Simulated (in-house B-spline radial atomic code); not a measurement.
Configurations of Rf5+, with energies counted from [Rn] (5f5/2)6 (5f7/2)7. Level of theory: Dirac-Hartree-Fock, average of each configuration as written, Fermi nucleus of rms radius 5.95324 fm; calculated with an all-electron radial atomic-structure program (B-spline basis). Energies include first-order Breit, QED and recoil terms.

Occupations are held fixed; configurations that lie above the ionisation limit could autoionise.

```tsv
configuration	E - E(ref) (eV)	highest orbital	its <r> (bohr)
[Xe] 4f14 5d10 (5f5/2)6 (5f7/2)7 6s2 (6p1/2)2 (6p3/2)3 (8d3/2)1	70.205	8d3/2	6.181
[Rn] (5f5/2)4 (5f7/2)8 10s1	73.782	10s1/2	9.47
[Xe] 4f14 (5d3/2)3 (5d5/2)6 (5f5/2)6 (5f7/2)7 6s2 6p6 (6g9/2)1	246.02	6g9/2	7.104
[Xe] 4f14 (5d3/2)3 (5d5/2)6 (5f5/2)6 (5f7/2)7 6s2 6p6 (10p1/2)1	247.9	10p1/2	10.15
[Xe] (4f5/2)6 (4f7/2)7 5d10 (5f5/2)5 (5f7/2)8 6s2 6p6 (8p3/2)1	740.78	8p3/2	5.119
```

Task: Order these further configurations by energy, lowest first.
A. [Xe] 4f14 (5d3/2)4 (5d5/2)5 (5f5/2)5 (5f7/2)8 6s2 6p6 (9f7/2)1
B. [Xe] 4f14 (5d3/2)4 (5d5/2)5 (5f5/2)5 (5f7/2)8 (5g9/2)1 6s2 6p6
C. [Rn] (5f5/2)5 (5f7/2)7 8s1
D. [Xe] 4f14 (5d3/2)3 (5d5/2)6 (5f5/2)5 (5f7/2)8 6s2 6p6 (7d5/2)1
E. [Rn] (5f5/2)5 (5f7/2)8

Result: E (2.9028 eV), C (55.222 eV), B (224.42 eV), D (232.15 eV), A (234.54 eV).

Task: How far above the reference does [Rn] (5f5/2)6 (5f7/2)6 (9f5/2)1 lie?

Result: 71.14 eV; its least bound orbital is 9f5/2 with <r> = 11.64 bohr.

Timing: 12 timed runs behind this needed 1.6 to 2 s of wall time each (median 1.9 s), on one thread (processor not recorded).
